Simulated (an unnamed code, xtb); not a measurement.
Final energies of ZrH4, multiplicity 1 in kcal/mol relative to the start "square planar", each level at its own relaxed geometry (xtb for GFN2-xTB, else the unnamed code in def2-TZVP with def2 ECPs; no orbitals frozen; the unnamed code runs restricted). Saddle points were followed down their imaginary modes. A star marks a level that ends at another structure (bonds, symmetry or shape) than CCSD(T). A few starts can't show that the lowest structure is among them.

The structure taken as zero, at CCSD(T)/def2-TZVP with def2 ECPs:

```xyz
5

Zr     0.0000     0.0000     0.0000
H      1.5093     0.0000    -1.0672
H      0.0000     1.5093     1.0672
H     -1.5093     0.0000    -1.0672
H      0.0000    -1.5093     1.0672
```
Charge 0, spin multiplicity 1.

| start | ends at CCSD(T) as | GFN2-xTB | HF | MP2 | CCSD(T) |
|---|---|---|---|---|---|
| square planar | same bonds, tetrahedral (Td) | 0.0 | 0.0 | 0.0 | 0.0 |
| square pyramidal with the centre at the apex | same bonds, square pyramidal with the centre at the apex (C4v); against the zero: sorted bond angles differing by up to 32° | 0.0* | 40.1 | 30.9 | 31.0 |

* square pyramidal with the centre at the apex, GFN2-xTB: same bonds, tetrahedral (Td); against CCSD(T): H–Zr 1.92 against 1.83 Å; sorted bond angles differing by up to 32°.

Frozen orbitals beyond the core potentials: 0.
